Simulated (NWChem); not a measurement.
```json
[
 {"": "A", "SMILES": "[OH][Pb][Cl]", "formula": "PbHOCl, singlet", "geometry optimised at": "PBE-D3(BJ)/def2-SVP"},
 {"": "B", "SMILES": "[F][Sn][I]", "formula": "SnIF, singlet", "geometry optimised at": "PBE0/def2-SVP"},
 {"": "C", "SMILES": "C=C=C[SiH2]Cl", "formula": "C3H5ClSi", "geometry optimised at": "B3LYP/6-31G* (spherical d)"},
 {"": "D", "SMILES": "N[SiH](N)O[SiH3]", "formula": "Si2N2H8O", "geometry optimised at": "B3LYP/6-31G* (spherical d)"}
]
```

### Question
Rank by dipole moment, lowest first, as NWChem gives it at PBE0/def2-SVP; def2 core potentials past Kr. Flexible species stand in one conformer each, which need not be the lowest.

### Answer
D (1.46 D), C (2.09 D), B (3.29 D), A (5.37 D)
